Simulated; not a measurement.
Input (B3LYP-D3(BJ)/def2-TZVP):

Input:
```yaml
crystal:
  periodic: [false, false, false]
  atoms:
    - {symbol: In, position_ang: [-1.12571165, -0.83234210, -0.93359677]}
    - {symbol: O, position_ang: [0.55458764, -0.02789468, 0.31954286]}
    - {symbol: H, position_ang: [0.52206448, 0.88834447, 0.59325771]}
basis:
  gaussian:
    orbitals: def2-TZVP
hamiltonian:
  xc: b3lyp
  dispersion: d3bj
total_charge: -1
magnetization: {spin_polarized: true, initial_magnetization: 1}
relax: {f_tol: 0.002, max_steps: 150}
```

Output:

```
Functional definition: B3LYP
integrals: 0.02 GiB planned
660 factors; their error is unknown
mean field: 0.27 GiB planned
mean field evaluation 1: about -7238.7488 eV, gradient 2.2e1 eV
mean field evaluation 2: about -7234.1930 eV, gradient 4.4e1 eV
mean field evaluation 4: about -7240.9244 eV, gradient 1.3e0 eV
mean field evaluation 8: about -7240.9325 eV, gradient 6.3e-2 eV
mean field evaluation 16: about -7240.9787 eV, gradient 6.5e-5 eV
mean field evaluation 32: about -7240.8290 eV, gradient 2.2e-6 eV
mean field -7240.97867103 eV, -266.1010580486 hartree, gradient 2.6e-6 eV, S^2 0.751930; 6 other end points of the search recorded, 0 dependent functions left out
the calculation of the forces begins
reference -7240.97886437 eV, -266.1010651540 hartree; 16, 15 occupied and 71, 72 virtual orbitals, 660 factors
relax step   1: F+E_penalty+E_count = -7241.04335911 eV  Δ(F+E_penalty+E_count) = +0.000e0 eV  max|allowed force component| = 7.140e-1 eV/Å  Δτ_max = 0.0000 Å  (139 SCF iters, accepted)
these checks for a lower state are left out or cut short: starts, cluster_reference, orbital_swaps, neighbouring_geometries, increment
integrals: 0.02 GiB planned
660 factors; their error is unknown
mean field: 0.27 GiB planned
mean field -7241.05910592 eV, -266.1040139763 hartree, gradient 4.4e-6 eV, S^2 0.751992; 0 other end points of the search recorded, 0 dependent functions left out
the calculation of the forces begins
reference -7241.05929852 eV, -266.1040210542 hartree; 16, 15 occupied and 71, 72 virtual orbitals, 660 factors
relax step   2: F+E_penalty+E_count = -7241.12513643 eV  Δ(F+E_penalty+E_count) = -8.178e-2 eV  max|allowed force component| = 5.838e-1 eV/Å  Δτ_max = 0.1372 Å  (50 SCF iters, accepted)
these checks for a lower state are left out or cut short: starts, cluster_reference, orbital_swaps, neighbouring_geometries, increment
integrals: 0.02 GiB planned
660 factors; their error is unknown
mean field: 0.27 GiB planned
mean field evaluation 64: about -7241.0176 eV, gradient 8.8e-1 eV
mean field -7241.06305437 eV, -266.1041590793 hartree, gradient 9.1e-6 eV, S^2 0.751987; 0 other end points of the search recorded, 0 dependent functions left out
the calculation of the forces begins
reference -7241.06324710 eV, -266.1041661620 hartree; 16, 15 occupied and 71, 72 virtual orbitals, 660 factors
relax step   3: F+E_penalty+E_count = -7241.12905037 eV  Δ(F+E_penalty+E_count) = -3.914e-3 eV  max|allowed force component| = 5.245e-2 eV/Å  Δτ_max = 0.0073 Å  (58 SCF iters, accepted)
these checks for a lower state are left out or cut short: starts, cluster_reference, orbital_swaps, neighbouring_geometries, increment
integrals: 0.02 GiB planned
660 factors; their error is unknown
mean field: 0.27 GiB planned
mean field -7241.06308021 eV, -266.1041600290 hartree, gradient 6.4e-6 eV, S^2 0.751987; 0 other end points of the search recorded, 0 dependent functions left out
the calculation of the forces begins
reference -7241.06327291 eV, -266.1041671104 hartree; 16, 15 occupied and 71, 72 virtual orbitals, 660 factors
relax step   4: F+E_penalty+E_count = -7241.12908298 eV  Δ(F+E_penalty+E_count) = -3.260e-5 eV  max|allowed force component| = 3.040e-3 eV/Å  Δτ_max = 0.0014 Å  (45 SCF iters, accepted)
these checks for a lower state are left out or cut short: starts, cluster_reference, orbital_swaps, neighbouring_geometries, increment
integrals: 0.02 GiB planned
660 factors; their error is unknown
mean field: 0.27 GiB planned
mean field -7241.06308076 eV, -266.1041600489 hartree, gradient 4.2e-6 eV, S^2 0.751987; 0 other end points of the search recorded, 0 dependent functions left out
the calculation of the forces begins
reference -7241.06327345 eV, -266.1041671304 hartree; 16, 15 occupied and 71, 72 virtual orbitals, 660 factors
relax step   5: F+E_penalty+E_count = -7241.12908324 eV  Δ(F+E_penalty+E_count) = -2.652e-7 eV  max|allowed force component| = 1.436e-4 eV/Å  Δτ_max = 0.0001 Å  (44 SCF iters, accepted)
integrals: 0.02 GiB planned
660 factors; their error is unknown
mean field: 0.27 GiB planned
mean field evaluation 96: about -7241.0190 eV, gradient 1.6e-1 eV
mean field evaluation 128: about -7240.8833 eV, gradient 2.7e-1 eV
mean field -7241.06308076 eV, -266.1041600489 hartree, gradient 4.2e-6 eV, S^2 0.751987; 7 other end points of the search recorded, 0 dependent functions left out
the calculation of the forces begins
reference -7241.06327345 eV, -266.1041671304 hartree; 16, 15 occupied and 71, 72 virtual orbitals, 660 factors
Total energy: -7241.12927594 eV, -266.1065926771 hartree
Atom 0 at    -1.058641    -0.743076    -0.865299 Å, force     0.000075    -0.000011     0.000041 eV/Å
Atom 1 at     0.591671    -0.078004     0.325498 Å, force    -0.000144    -0.000008    -0.000088 eV/Å
Atom 2 at     0.417910     0.849187     0.519005 Å, force     0.000069     0.000019     0.000047 eV/Å
Dipole moment:    -0.233858     0.155841    -0.088771 e Å
```
